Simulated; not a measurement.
Reactions of `FB(F)S`.

Computed with an electronic-structure code on PBE0-D4/def2-TZVP structures; ΔE is electronic, products minus reactants. CCSD(T)/CBS adds triple-zeta CCSD(T) − MP2 to the extrapolated MP2 energy (def2 sets, frozen cores). Small cases extrapolate CCSD(T) itself. DFT in def2-TZVPP. B3LYP here is the variant with VWN-RPA as its local correlation; programs differ in this. For Br, Se outer-core shells are correlated without core-valence functions, which leaves a few kJ/mol of doubt a bond. Scalar relativity is left out up to krypton. Each species was taken in one conformer, which may not be the lowest.

```json
{"reaction": "`FB(F)S` + `C[SiH2]BN` → `C[SiH2]B(F)S` + `NBF`", "PBE-D4 (kJ/mol)": "2", "B3LYP-D4 (kJ/mol)": "2", "HF/CBS(def2) (kJ/mol)": "7", "CCSD/CBS(def2) (kJ/mol)": "4", "CCSD(T)/CBS(def2) (kJ/mol)": "3"}
{"reaction": "`FB(F)S` + `BOC(C)C` → `BOB(F)S` + `CC(C)F`", "PBE-D4 (kJ/mol)": "39", "B3LYP-D4 (kJ/mol)": "36", "HF/CBS(def2) (kJ/mol)": "28", "CCSD/CBS(def2) (kJ/mol)": "37", "CCSD(T)/CBS(def2) (kJ/mol)": "39"}
{"reaction": "`FB(F)S` + H₂ → `FBF` + H₂S", "PBE-D4 (kJ/mol)": "47", "B3LYP-D4 (kJ/mol)": "37", "HF/CBS(def2) (kJ/mol)": "14", "CCSD/CBS(def2) (kJ/mol)": "31", "CCSD(T)/CBS(def2) (kJ/mol)": "37"}
{"reaction": "`FB(F)S` + CH₃OH → `COB(F)S` + H–F", "PBE-D4 (kJ/mol)": "9", "B3LYP-D4 (kJ/mol)": "9", "HF/CBS(def2) (kJ/mol)": "18", "CCSD/CBS(def2) (kJ/mol)": "6", "CCSD(T)/CBS(def2) (kJ/mol)": "4"}
{"reaction": "`FB(F)S` + `BOB1CO1` → `BOB(F)S` + `FB1CO1`", "PBE-D4 (kJ/mol)": "5", "B3LYP-D4 (kJ/mol)": "6", "HF/CBS(def2) (kJ/mol)": "14", "CCSD/CBS(def2) (kJ/mol)": "8", "CCSD(T)/CBS(def2) (kJ/mol)": "7"}
{"reaction": "`FB(F)S` + CH₃NH₂ → `CNB(F)F` + H₂S", "PBE-D4 (kJ/mol)": "-54", "B3LYP-D4 (kJ/mol)": "-64", "HF/CBS(def2) (kJ/mol)": "-71", "CCSD/CBS(def2) (kJ/mol)": "-65", "CCSD(T)/CBS(def2) (kJ/mol)": "-62"}
{"reaction": "`FB(F)S` + `C[Se][Al]([F])[Cl]` → `C[Se]B(F)F` + `[F][Al]([SH])[Cl]`", "PBE-D4 (kJ/mol)": "7", "B3LYP-D4 (kJ/mol)": "8", "HF/CBS(def2) (kJ/mol)": "9", "CCSD/CBS(def2) (kJ/mol)": "6", "CCSD(T)/CBS(def2) (kJ/mol)": "6"}
{"reaction": "`FB(F)S` + `F[SiH]([SiH3])O[SiH3]` → `FB(F)O[SiH3]` + `F[SiH]([SiH3])S`", "PBE-D4 (kJ/mol)": "-17", "B3LYP-D4 (kJ/mol)": "-13", "HF/CBS(def2) (kJ/mol)": "-15", "CCSD/CBS(def2) (kJ/mol)": "-15", "CCSD(T)/CBS(def2) (kJ/mol)": "-14"}
{"reaction": "`FB(F)S` + `COB(Br)Br` → `FB(F)Br` + `COB(S)Br`", "PBE-D4 (kJ/mol)": "4", "B3LYP-D4 (kJ/mol)": "4", "HF/CBS(def2) (kJ/mol)": "3", "CCSD/CBS(def2) (kJ/mol)": "4", "CCSD(T)/CBS(def2) (kJ/mol)": "3"}
{"reaction": "`FB(F)S` + `CCOBF` → `CCOB(F)F` + `FBS`", "PBE-D4 (kJ/mol)": "4", "B3LYP-D4 (kJ/mol)": "2", "HF/CBS(def2) (kJ/mol)": "-2", "CCSD/CBS(def2) (kJ/mol)": "0", "CCSD(T)/CBS(def2) (kJ/mol)": "1"}
```

Largest T1 diagnostic: 0.015, for `BOB1CO1`.

Extrapolated directly: `FB(F)S` + H₂ → `FBF` + H₂S; `FB(F)S` + CH₃OH → `COB(F)S` + H–F.

Wall times of runs on species here (2 to 14 atoms): PBE-D4/def2-TZVPP single point (29 runs), 0.1 to 4 s each on 2 to 4 threads; PBE0-D4/def2-TZVPP single point (29 runs), 0.05 to 4.5 s each on 2 to 4 threads; B3LYP-D4/def2-TZVPP single point (29 runs), 0.1 to 7 s each on 2 to 4 threads; PBE0-D4/def2-TZVP relaxation (29 runs), 0.15 s to 3.1 min each on 2 to 4 threads, plus one NVIDIA H100 GPU for one of the runs; CCSD(T)/def2-TZVPP single point (28 runs), 0.1 s to 10 min each on 2 to 4 threads, plus one NVIDIA H100 GPU for 2 of the runs; PBE0-D4/def2-TZVP vibrational analysis (28 runs), 0.15 s to 4.2 min each on 2 to 4 threads. They ran on various AMD EPYC, Arm Neoverse and Intel Xeon processors (where recorded). Some hosts and some GPUs were shared, so the times are rough. The program was a development build.
